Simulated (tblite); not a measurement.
Species: C4H9PSe.
SMILES with atom numbers: `[CH3:1][CH2:2][C@@H:3]1[CH2:4][P@H:5]1=[Se:6]` (hydrogens: H7, H8, H9 on C1; H10, H11 on C2; H12 on C3; H13, H14 on C4; H15 on P5)

Computed with GFN2-xTB (tblite), gas phase: L-BFGS steps from a force-field or distance-geometry start until the largest atomic force falls under 0.01 eV/Å.

Step 15: E = -512.4840 eV
```
atom  x, y, z in Å  |  force x, y, z in eV/Å
C1      2.0922   -0.1536    0.3040    0.039  -0.006   0.051
C2      0.8932    0.2346   -0.5530    0.058  -0.005   0.015
C3     -0.3693   -0.4363   -0.0669   -0.007  -0.012  -0.041
C4     -1.6864   -0.1660   -0.8105    0.014  -0.003  -0.051
P5     -1.6334    0.4689    0.8905   -0.026  -0.077   0.112
Se6    -2.8415   -0.2657    2.4230    0.009   0.022   0.030
H7      2.3190   -1.2105    0.1810    0.001   0.011   0.047
H8      1.8837    0.0366    1.3566   -0.025  -0.016  -0.041
H9      2.9732    0.4215    0.0272   -0.035  -0.020  -0.053
H10     1.0646   -0.0649   -1.5907    0.054   0.008  -0.014
H11     0.7803    1.3216   -0.5352   -0.104  -0.003  -0.037
H12    -0.2276   -1.4706    0.2321   -0.004  -0.042   0.020
H13    -2.3342   -1.0212   -0.9687    0.034   0.025  -0.039
H14    -1.6439    0.5126   -1.6510   -0.003   0.017  -0.014
H15    -1.2743    1.8010    0.7398   -0.006   0.100   0.016
```

Step 16: E = -512.4855 eV
```
atom  x, y, z in Å  |  force x, y, z in eV/Å
C1      2.0943   -0.1536    0.3069    0.001   0.003  -0.005
C2      0.8952    0.2331   -0.5531    0.017  -0.015   0.026
C3     -0.3687   -0.4383   -0.0683   -0.013  -0.004  -0.026
C4     -1.6864   -0.1656   -0.8103    0.021  -0.001  -0.044
P5     -1.6339    0.4674    0.8915    0.021  -0.058   0.079
Se6    -2.8404   -0.2626    2.4261   -0.002   0.013   0.042
H7      2.3206   -1.2112    0.1835    0.002   0.036   0.058
H8      1.8847    0.0385    1.3595   -0.007  -0.016  -0.072
H9      2.9725    0.4228    0.0226   -0.032  -0.035  -0.016
H10     1.0672   -0.0672   -1.5919    0.055   0.026   0.031
H11     0.7767    1.3206   -0.5344   -0.077  -0.035  -0.047
H12    -0.2290   -1.4743    0.2296   -0.006  -0.007   0.011
H13    -2.3322   -1.0201   -0.9749    0.015   0.000  -0.027
H14    -1.6479    0.5164   -1.6474    0.016   0.033  -0.031
H15    -1.2770    1.8021    0.7387   -0.011   0.060   0.020
```

Step 17: E = -512.4866 eV
```
atom  x, y, z in Å  |  force x, y, z in eV/Å
C1      2.0959   -0.1535    0.3088   -0.033   0.010  -0.047
C2      0.8969    0.2317   -0.5527   -0.027  -0.020   0.019
C3     -0.3684   -0.4402   -0.0700   -0.009  -0.004  -0.008
C4     -1.6861   -0.1653   -0.8109    0.020   0.008  -0.020
P5     -1.6336    0.4655    0.8933    0.058  -0.020   0.026
Se6    -2.8397   -0.2600    2.4294   -0.010   0.004   0.050
H7      2.3217   -1.2113    0.1864    0.006   0.035   0.058
H8      1.8854    0.0397    1.3606    0.003  -0.006  -0.064
H9      2.9715    0.4233    0.0188   -0.015  -0.035   0.007
H10     1.0703   -0.0686   -1.5921    0.052   0.033   0.053
H11     0.7724    1.3191   -0.5345   -0.050  -0.052  -0.047
H12    -0.2303   -1.4773    0.2279   -0.008   0.019   0.001
H13    -2.3304   -1.0195   -0.9803    0.005  -0.011  -0.019
H14    -1.6506    0.5202   -1.6452    0.029   0.037  -0.033
H15    -1.2795    1.8041    0.7385   -0.020   0.002   0.025
```

Step 18: E = -512.4877 eV
```
atom  x, y, z in Å  |  force x, y, z in eV/Å
C1      2.0968   -0.1532    0.3099   -0.051   0.013  -0.067
C2      0.8980    0.2298   -0.5520   -0.060  -0.019   0.001
C3     -0.3683   -0.4421   -0.0719   -0.006  -0.008   0.005
C4     -1.6856   -0.1648   -0.8120    0.009   0.019   0.007
P5     -1.6322    0.4631    0.8957    0.070   0.016  -0.025
Se6    -2.8391   -0.2572    2.4337   -0.008  -0.001   0.046
H7      2.3232   -1.2106    0.1906    0.007   0.017   0.047
H8      1.8863    0.0410    1.3604    0.005   0.011  -0.033
H9      2.9703    0.4232    0.0152    0.009  -0.023   0.020
H10     1.0743   -0.0694   -1.5912    0.044   0.026   0.051
H11     0.7675    1.3166   -0.5354   -0.025  -0.048  -0.040
H12    -0.2318   -1.4800    0.2261   -0.010   0.031  -0.007
H13    -2.3285   -1.0190   -0.9861    0.001  -0.011  -0.011
H14    -1.6529    0.5248   -1.6434    0.041   0.029  -0.023
H15    -1.2824    1.8058    0.7385   -0.026  -0.054   0.030
```

**Question.** Estimate the geometry and energy of step 19. (The exact step hangs on the optimiser's Hessian estimate; all steps are aligned on step 18, rigid shifts and turns removed.)

**Answer.** E = -512.4887 eV, largest force 0.092 eV/Å
```
atom  x, y, z in Å  |  force x, y, z in eV/Å
C1      2.0969   -0.1526    0.3099   -0.046   0.010  -0.054
C2      0.8980    0.2276   -0.5513   -0.064  -0.011  -0.018
C3     -0.3684   -0.4439   -0.0734   -0.007  -0.012   0.006
C4     -1.6850   -0.1640   -0.8131   -0.007   0.025   0.024
P5     -1.6302    0.4608    0.8980    0.051   0.031  -0.047
Se6    -2.8386   -0.2543    2.4386    0.004   0.001   0.027
H7      2.3249   -1.2096    0.1955    0.002  -0.007   0.027
H8      1.8875    0.0425    1.3594    0.002   0.031   0.001
H9      2.9693    0.4226    0.0121    0.025  -0.007   0.022
H10     1.0789   -0.0697   -1.5895    0.028   0.008   0.025
H11     0.7625    1.3133   -0.5372   -0.007  -0.023  -0.028
H12    -0.2335   -1.4819    0.2240   -0.010   0.024  -0.009
H13    -2.3266   -1.0185   -0.9919    0.001  -0.002  -0.003
H14    -1.6544    0.5297   -1.6420    0.050   0.016  -0.006
H15    -1.2855    1.8061    0.7388   -0.024  -0.083   0.032
```

The energy changes by -0.0010 eV. The first-order estimate −F·Δx gives -0.0014 eV and the mean of the old and new forces, exact on a quadratic surface, -0.0010 eV. The step makes an angle of 65° with the force vector and moves no atom by more than 0.006 Å.

What follows is the cost of the whole relaxation. Time: 0.47 s wall. Hardware: Arm Neoverse V1, one thread, no GPU (shared host).
